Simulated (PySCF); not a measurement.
# A survey of 29Si NMR shifts

Method: PBE0/pcSseg-1 with gauge-including orbitals, structure optimised with GFN2-xTB, in PySCF (in vacuum, fast rotation and ring inversion assumed for equivalent nuclei, non-relativistic, single conformer).

Shieldings were converted by a linear fit to measured shifts: 29Si: δ = 279.94 − 0.822σ (rms 8.9 ppm, 72 shifts, 25.8 ppm with the 6 outliers that the fit left out vs TMS, solution or neat liquid). Occasional misses reach two or three times the rms, and more in compound classes unlike the fitted ones.

Task: Give the 29Si shifts of `C[Si](F)([SiH3])[SiH3]`, `C#CC(F)(F)[Si@@H]1C[SiH2][SiH2]1`, `C=C[SiH2]OC(C)=S`.

Result: 
```json
{"compound": "[CH3:1][Si:2]([F:3])([SiH3:4])[SiH3:5]", "environment": "Si2: silicon bonded to C, F, 2 Si", "δ (ppm)": "36.8"}
{"compound": "[CH3:1][Si:2]([F:3])([SiH3:4])[SiH3:5]", "environment": "Si4/5: silicon bonded to Si, 3 H (×2)", "δ (ppm)": "-102.1"}
{"compound": "[CH:1]#[C:2][C:3]([F:4])([F:5])[Si@@H:6]1[CH2:7][SiH2:8][SiH2:9]1", "environment": "Si6: silicon bonded to 2 C, Si, H, in a 4-membered ring", "δ (ppm)": "-14.5"}
{"compound": "[CH:1]#[C:2][C:3]([F:4])([F:5])[Si@@H:6]1[CH2:7][SiH2:8][SiH2:9]1", "environment": "Si8: silicon bonded to C, Si, 2 H, in a 4-membered ring", "δ (ppm)": "-54.9"}
{"compound": "[CH:1]#[C:2][C:3]([F:4])([F:5])[Si@@H:6]1[CH2:7][SiH2:8][SiH2:9]1", "environment": "Si9: silicon bonded to 2 Si, 2 H, in a 4-membered ring", "δ (ppm)": "-66.8"}
{"compound": "C=C[SiH2]OC(C)=S", "environment": "silicon bonded to C, O, 2 H", "δ (ppm)": "-36.8"}
```

Task: Order these by 29Si shift, lowest first.
A. C=C1C[C@](C#N)(OCC)[SiH2]1
B. O=C[C@H]1CSC[SiH2]1
C. C=CC(C=C)[C@@H](C#N)O[SiH3]

Result: C (-39.7 ppm, silicon bonded to O, 3 H), A (-30.0 ppm, silicon bonded to 2 C, 2 H, in a 4-membered ring), B (-18.6 ppm, silicon bonded to 2 C, 2 H, in a 5-membered ring).

Cost: 6 timed runs behind this (PBE0/pcSseg-1 NMR shielding; inputs of 14 to 21 atoms) took 16 to 97 s of wall time each (median 55 s), on one thread of various Arm Neoverse processors. The hosts were shared, so the times are rough.
